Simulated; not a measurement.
C3H9NbO (`[CH3][Nb]([CH3])([CH3])=[O]`), relaxed with RKS PBE0-D4/def2-TZVP from a PBE-D4/def2-SVP geometry. The force threshold is 0.005 eV/Å; the program also tests the step.

Charge 0, multiplicity 1. Nb takes the def2 core potential.

Start:

```xyz
14

C    -1.574    0.851   -1.095
Nb    0.302    0.076   -0.365
C     1.039    1.157    1.356
C     0.256   -2.054   -0.003
O     1.469    0.311   -1.591
H    -2.368    0.085   -0.931
H    -1.840    1.744   -0.481
H    -1.583    1.148   -2.162
H     1.530    2.117    1.094
H     0.207    1.361    2.068
H     1.793    0.524    1.877
H    -0.666   -2.331    0.557
H     1.137   -2.340    0.616
H     0.298   -2.648   -0.940
```

```
         step  energy (eV)  largest force (eV/Å)  largest move (Å)
            1   -6852.7206                 0.776             0.000
            2   -6852.7711                 0.242             0.037
            3   -6852.7755                 0.111             0.025
            4   -6852.7765                 0.016             0.021
            5   -6852.7767                 0.003             0.023
            6   -6852.7768                 0.071             0.067
            7   -6852.7771                 0.029             0.003
            8   -6852.7772                 0.002             0.018
            9   -6852.7775                 0.022             0.056
10 (rejected)   -6852.7755                 0.219             0.116
11 (rejected)   -6852.7771                 0.123             0.016
           12   -6852.7776                 0.005             0.008
           13   -6852.7777                 0.009             0.023
14 (rejected)   -6852.7741                 0.279             0.146
           15   -6852.7777                 0.016             0.013
           16   -6852.7778                 0.021             0.031
17 (rejected)   -6852.7777                 0.086             0.066
           18   -6852.7779                 0.014             0.026
           19   -6852.7779                 0.048             0.047
           20   -6852.7780                 0.025             0.005
           21   -6852.7781                 0.001             0.009
           22   -6852.7782                 0.007             0.025
23 (rejected)   -6852.7625                 0.542             0.195
           24   -6852.7782                 0.006             0.008
           25   -6852.7782                 0.005             0.015
26 (rejected)   -6852.7748                 0.267             0.146
27 (rejected)   -6852.7782                 0.022             0.008
           28   -6852.7782                 0.002             0.004
```

End:

```xyz
14

C    -1.522    0.840   -1.134
Nb    0.329    0.075   -0.354
C     1.000    1.162    1.379
C     0.241   -2.044    0.022
O     1.515    0.291   -1.536
H    -2.293    0.062   -1.040
H    -1.833    1.687   -0.506
H    -1.485    1.173   -2.172
H     1.357    2.165    1.128
H     0.192    1.247    2.115
H     1.833    0.620    1.845
H    -0.452   -2.257    0.845
H     1.226   -2.444    0.280
H    -0.109   -2.575   -0.870
```

Hardware: 4 threads of an Arm Neoverse V1 on a shared host. Wall time 2 min, peak host memory 0.63 GiB.
